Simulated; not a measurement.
Results of a calculation; reference values are marked as such.
Ionisation ladder of berkelium, from Bk LXVII to Bk LXXXVIII. Each ion is in the ground configuration listed by NIST, and IE = E(next ion) - E(this ion). Code: a radial shooting solver on a logarithmic mesh with Libxc functionals. Model: scalar-relativistic Kohn-Sham, LDA (Slater exchange, VWN5 correlation), spin-polarised, spherical densities, finite nucleus; open shells are filled with parallel spins first (spin-orbit coupling, left out, can overturn this in heavy ions); Fermi nuclear charge, rms radius 5.82 fm (estimated from 0.836 A^(1/3) + 0.57 fm).

\begin{tabular}{lrrrrrr}
species & configuration & E (hartree) & IE, Delta-SCF (eV) & IE, NIST (eV) & kind & error (eV) \\ \hline
Bk LXVII & [Ar] 3d10 4s2 4p1 & -28135.2028 & 4728.6 & 5040 & theory & -311.4 \\
Bk LXVIII & [Ar] 3d10 4s2 & -27961.4295 & 5297.4 & 5270 & theory & +27.4 \\
Bk LXIX & [Ar] 3d10 4s1 & -27766.7522 & 5388.8 & 5360 & theory & +28.8 \\
Bk LXX & [Ar] 3d10 & -27568.7161 & 8600.1 & 8500 & theory & +100.1 \\
Bk LXXI & [Ar] 3d9 & -27252.6692 & 8781.5 & 8670 & theory & +111.5 \\
Bk LXXII & [Ar] 3d8 & -26929.9533 & 8963.9 & 8850 & theory & +113.9 \\
Bk LXXIII & [Ar] 3d7 & -26600.5362 & 9147.0 & 9050 & theory & +97.0 \\
Bk LXXIV & [Ar] 3d6 & -26264.3920 & 9330.5 & 9240 & theory & +90.5 \\
Bk LXXV & [Ar] 3d5 & -25921.5042 & 9565.0 & 9420 & theory & +145.0 \\
Bk LXXVI & [Ar] 3d4 & -25569.9972 & 9754.7 & 9880 & theory & -125.3 \\
Bk LXXVII & [Ar] 3d3 & -25211.5199 & 9945.2 & 10070 & theory & -124.8 \\
Bk LXXVIII & [Ar] 3d2 & -24846.0408 & 10136.4 & 10280 & theory & -143.6 \\
Bk LXXIX & [Ar] 3d1 & -24473.5357 & 10328.0 & 10480 & theory & -152.0 \\
Bk LXXX & [Ar] & -24093.9897 & 11371.4 & 11020 & theory & +351.4 \\
Bk LXXXI & [Ne] 3s2 3p5 & -23676.1000 & 11541.8 & 11190 & theory & +351.8 \\
Bk LXXXII & [Ne] 3s2 3p4 & -23251.9479 & 11709.6 & 11380 & theory & +329.6 \\
Bk LXXXIII & [Ne] 3s2 3p3 & -22821.6295 & 11926.4 & 11550 & theory & +376.4 \\
Bk LXXXIV & [Ne] 3s2 3p2 & -22383.3412 & 12099.8 & 13090 & theory & -990.2 \\
Bk LXXXV & [Ne] 3s2 3p1 & -21938.6810 & 12270.5 & 13300 & theory & -1029.5 \\
Bk LXXXVI & [Ne] 3s2 & -21487.7498 & 13764.3 & 13720 & theory & +44.3 \\
Bk LXXXVII & [Ne] 3s1 & -20981.9195 & 13956.4 & 13910 & theory & +46.4 \\
Bk LXXXVIII & [Ne] & -20469.0307 & 29664 & 28380 & theory & +1284.0 \\
\end{tabular}

Reference values: NIST Atomic Spectra Database (exp. = measured, semi-emp. = semi-empirical, theory = theoretical value adopted there). The ionisation energy per charge of the ion left behind rises most, in proportion, at Bk LXXXVIII ([Ne]), from 160.42 to 337.09 eV. Open shells are spherical and high-spin; term and fine-structure splittings are not resolved. Spin-orbit splitting is averaged out at the scalar-relativistic level.

Time and hardware: 23 timed runs behind this took 0.08 to 0.19 s of wall time each (median 0.13 s), on one thread (processor not recorded).
